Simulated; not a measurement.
Consider the ligand exchange at a Zr–C bond: `[CH3][Zr]([F])([F])[F]` + `CC(C)(C)N` → `CC(C)(C)[NH][Zr]([F])([F])[F]` + CH₄.

Calculated with an electronic-structure code (gas phase, PBE0-D4/def2-TZVP geometries, no zero-point term in ΔE). CCSD(T)/CBS is the MP2 limit (def2-TZVPP, def2-QZVPP) plus CCSD(T) − MP2 in def2-TZVPP, frozen cores. This one scheme is used for every species. DFT in def2-TZVPP. HSE06 is defined as in plane-wave codes. def2 core potentials past Kr. For Zr outer-core shells are correlated without core-valence functions, which leaves a few kJ/mol of doubt a bond. One conformer a species, not always the lowest.

`[CH3][Zr]([F])([F])[F]`:

```xyz
8

C     0.739   -0.433    0.777
Zr   -0.669    0.392   -0.703
F    -1.466   -1.093   -1.577
F    -1.935    1.419    0.270
F     0.361    1.458   -1.890
H     1.507   -1.045    0.291
H     0.218   -1.065    1.505
H     1.245    0.367    1.328
```

`CC(C)(C)N`:

Z-matrix (Å, degrees):
```
C
C 1 1.523
H 1 1.092 2 111.0
H 1 1.092 2 110.3 3 -120.7
H 1 1.094 2 110.8 3 119.7
C 2 1.523 1 110.0 3 61.6
C 2 1.530 1 109.8 3 -59.2
N 2 1.464 1 107.4 3 178.2
H 6 1.092 2 110.3 1 59.1
H 6 1.094 2 110.8 1 178.8
H 6 1.092 2 111.0 1 -61.6
H 7 1.094 2 110.6 1 -179.3
H 7 1.094 2 111.7 1 60.5
H 7 1.094 2 110.6 1 -59.7
H 8 1.014 2 110.0 1 179.4
H 8 1.014 2 110.0 1 62.3
```

`CC(C)(C)[NH][Zr]([F])([F])[F]`:

Cartesian coordinates in Å:
```
C 0.731 0.184 -1.189
C -0.242 -0.464 -0.210
C 0.218 -1.883 0.113
C -1.642 -0.491 -0.815
N -0.249 0.341 1.013
Zr 0.794 2.011 1.421
F 0.297 2.520 3.187
F 0.363 3.370 0.143
F 2.670 1.650 1.287
H 0.775 -0.380 -2.122
H 0.418 1.203 -1.443
H 1.747 0.209 -0.780
H 0.235 -2.503 -0.787
H 1.221 -1.871 0.545
H -0.458 -2.353 0.832
H -1.977 0.521 -1.050
H -2.357 -0.933 -0.115
H -1.661 -1.085 -1.733
H -0.884 -0.047 1.704
```

CH₄:

```xyz
5

C     0.000    0.000    0.000
H    -0.298   -0.669   -0.807
H     0.735    0.713   -0.372
H     0.436   -0.581    0.812
H    -0.874    0.538    0.367
```

CCSD(T)/CBS gives -124.4 kJ/mol.

Q: Another level gave -119.9 kJ/mol. Which?
A. HSE06/def2-TZVPP
B. r2SCANh/def2-TZVPP
C. RPA@PBE/def2-TZVPP
D. revPBE/def2-TZVPP

A: B. r2SCANh -119.9, RPA@PBE/def2-TZVPP -128.3, HSE06 -112.3, revPBE -107.0 kJ/mol.

Largest T1 diagnostic among the species: 0.017.

At CCSD(T), def2-SVP lies −22.1 kJ/mol from the extrapolated value and def2-TZVPP −4.7 kJ/mol. The D4 term adds −12.1 kJ/mol with B3LYP and −7.2 kJ/mol with PBE0; it sums over pairs of atoms, weighted by their polarisabilities, and B3LYP, whose exchange is more repulsive, gets the larger term. Leaving LDA and LC-ωPBE aside and taking each functional with its dispersion term where it has one, the values, not all of them listed here, spread over 7.7 kJ/mol, from BLYP-D4 to HSE06-D4. LDA lies −10.3 kJ/mol from PBE without D4.

B3LYP here is the variant with VWN-RPA as its local correlation; programs differ in this.

CCSD(T)/CBS has its own doubt, a few kJ/mol and more with outer-core shells, so smaller differences from it don't rank the levels.

Wall times of runs on species here (5 to 19 atoms): BLYP-D4/def2-TZVPP single point (4 runs), 0.25 to 8 s each on 2 to 5 threads, plus one NVIDIA H100 GPU for one of the runs; CCSD(T)/def2-QZVPP single point, 4.8 s on 2 threads; HSE06-D4/def2-TZVPP single point, 7 s on 4 threads; CCSD(T)/def2-SVP single point (4 runs), 0.2 to 15 s each on 2 to 5 threads, plus one NVIDIA H100 GPU for one of the runs; PBE0-D4/def2-TZVP relaxation (4 runs), 0.85 to 58 s each on 2 to 5 threads, plus one NVIDIA H100 GPU for one of the runs; CCSD(T)/def2-TZVPP single point (4 runs), 0.55 s to 10 min each on 2 to 5 threads, plus one NVIDIA H100 GPU for one of the runs. They ran on AMD EPYC 7R13 or Arm Neoverse V1 (where recorded). Some hosts and some GPUs were shared with other jobs. The program was a development build.
